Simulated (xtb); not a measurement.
C5H11O3, charge -1, singlet, from a rough starting geometry (a state made from the parent by changing its charge); GFN2-xTB (xtb).

xtb was given this input:
```
$ xtb mol.xyz --gfn 2 --chrg -1 --opt vtight --json

# file mol.xyz
19

C     -3.37255484     0.74525816    -0.40856335
O     -1.99786296     0.70725052    -0.03263861
C     -1.41149463    -0.54907466     0.02510452
C      0.04995785    -0.43318809     0.36482379
O      0.89920872    -0.20968556    -0.71206801
C      2.22397155    -0.39738777    -0.54480045
C      3.00933340     0.37080108     0.61698525
O      4.23770034     0.32989602     0.56412387
H     -3.98074974     0.12945374     0.20109279
H     -3.42525375     0.30720981    -1.50008059
H     -3.68898842     1.76611058    -0.49425119
H     -1.93023245    -1.13211349     0.69945671
H     -1.44264085    -0.95126060    -0.96914992
H      0.39715723    -1.35801701     0.85661869
H      0.18635698     0.43287080     1.09513886
H      2.72717071    -0.11457045    -1.50489987
H      2.42125266    -1.46242046    -0.35831728
H      2.59189201     1.53256945     0.45135624
H      2.45875129     0.08714109     1.58461367
```

Output, abridged:

```
   ID    Z sym.   atoms
    1    6 C      1, 3, 4, 6, 7
    2    8 O      2, 5, 8
    3    1 H      9-19

           -------------------------------------------------
          |                Calculation Setup                |
           -------------------------------------------------

           -------------------------------------------------
          |                 G F N 2 - x T B                 |
           -------------------------------------------------

          ...................................................
          :                      SETUP                      :
          :.................................................:
          :  # basis functions                  43          :
          :  # atomic orbitals                  43          :
          :  # shells                           27          :
          :  # electrons                        50          :
          :  max. iterations                   250          :
          :  Hamiltonian                  GFN2-xTB          :
          :  restarted?                      false          :
          :  GBSA solvation                  false          :
          :  PC potential                    false          :
          :  electronic temp.          300.0000000     K    :
          :  accuracy                    1.0000000          :
          :  -> integral cutoff          0.2500000E+02      :
          :  -> integral neglect         0.1000000E-07      :
          :  -> SCF convergence          0.1000000E-05 Eh   :
          :  -> wf. convergence          0.1000000E-03 e    :
          :  Broyden damping             0.4000000          :
          :  net charge                         -1          :
          :  unpaired electrons                  0          :
          ...................................................

 iter      E             dE          RMSdq      gap      omega  full diag
   1    -28.7418175 -0.287418E+02  0.507E+00   10.31       0.0  T
   2    -28.8756163 -0.133799E+00  0.257E+00    7.47       1.0  T
   3    -28.8783236 -0.270726E-02  0.127E+00    6.29       1.0  T
   4    -28.8787621 -0.438529E-03  0.204E-01    5.51       1.0  T
   5    -28.8788486 -0.864849E-04  0.772E-02    5.70       1.0  T
   6    -28.8788580 -0.937468E-05  0.345E-02    5.72       1.0  T
   7    -28.8788596 -0.164005E-05  0.711E-03    5.72       3.2  T
   8    -28.8788597 -0.936786E-07  0.298E-03    5.73       7.7  T
[...]
 * total energy  :   -28.6522054 Eh     change       -0.1489468E-05 Eh
 * total energy  :   -28.6522065 Eh     change       -0.1085759E-05 Eh
 * total energy  :   -28.6522073 Eh     change       -0.7464059E-06 Eh
 * total energy  :   -28.6522082 Eh     change       -0.9429183E-06 Eh
 * total energy  :   -28.6522088 Eh     change       -0.6148357E-06 Eh
 * total energy  :   -28.6522097 Eh     change       -0.8993790E-06 Eh
 * total energy  :   -28.6522105 Eh     change       -0.7823295E-06 Eh
 * total energy  :   -28.6522112 Eh     change       -0.6980488E-06 Eh
 * total energy  :   -28.6522117 Eh     change       -0.4875751E-06 Eh
 * total energy  :   -28.6522119 Eh     change       -0.2388516E-06 Eh
 * total energy  :   -28.6522121 Eh     change       -0.2053009E-06 Eh
 * total energy  :   -28.6522122 Eh     change       -0.9797361E-07 Eh
   *** GEOMETRY OPTIMIZATION CONVERGED AFTER 119 ITERATIONS ***
         :: total energy             -28.652212244358 Eh    ::
[...]
     #   Z sym  total        # sym  WBO       # sym  WBO       # sym  WBO
 ---------------------------------------------------------------------------
     1   6 C    3.960 --     2 O    1.007    11 H    0.981     9 H    0.976
                            10 H    0.976
     2   8 O    2.069 --     1 C    1.007     3 C    0.976
     3   6 C    3.947 --     4 C    0.991     2 O    0.976    13 H    0.969
                            12 H    0.968
     4   6 C    3.969 --     5 O    1.009     3 C    0.991    14 H    0.964
                            15 H    0.964
     5   8 O    2.041 --     4 C    1.009     6 C    0.929
     6   6 C    3.885 --    16 H    0.975    17 H    0.973     5 O    0.929
                             7 C    0.909
     7   6 C    3.976 --     8 O    1.217    18 H    0.915    19 H    0.912
                             6 C    0.909
     8   8 O    1.427 --     7 C    1.217
     9   1 H    1.000 --     1 C    0.976
    10   1 H    1.000 --     1 C    0.976
    11   1 H    0.997 --     1 C    0.981
    12   1 H    1.000 --     3 C    0.968
    13   1 H    0.999 --     3 C    0.969
    14   1 H    1.000 --     4 C    0.964
    15   1 H    0.999 --     4 C    0.964
    16   1 H    0.999 --     6 C    0.975
    17   1 H    1.000 --     6 C    0.973
    18   1 H    0.987 --     7 C    0.915
    19   1 H    0.985 --     7 C    0.912
 ---------------------------------------------------------------------------

Topologies differ in total number of bonds
Writing topology from bond orders to xtbtopo.mol

molecular dipole:
                 x           y           z       tot (Debye)
 q only:       -6.619      -0.241      -1.153
   full:       -7.142      -0.227      -1.301      18.462
molecular quadrupole (traceless):
                xx          xy          yy          xz          yz          zz
 q only:      -46.434      -2.992      24.738     -10.896      -1.172      21.696
  q+dip:      -55.193      -1.275      30.455     -11.978      -2.167      24.737
   full:      -53.435      -1.909      29.156     -11.738      -1.823      24.280

optimized geometry written to: xtbopt.xyz

           -------------------------------------------------
          | TOTAL ENERGY              -28.652212244358 Eh   |
          | GRADIENT NORM               0.000102918210 Eh/α |
          | HOMO-LUMO GAP               5.743984128900 eV   |
           -------------------------------------------------

normal termination of xtb
```
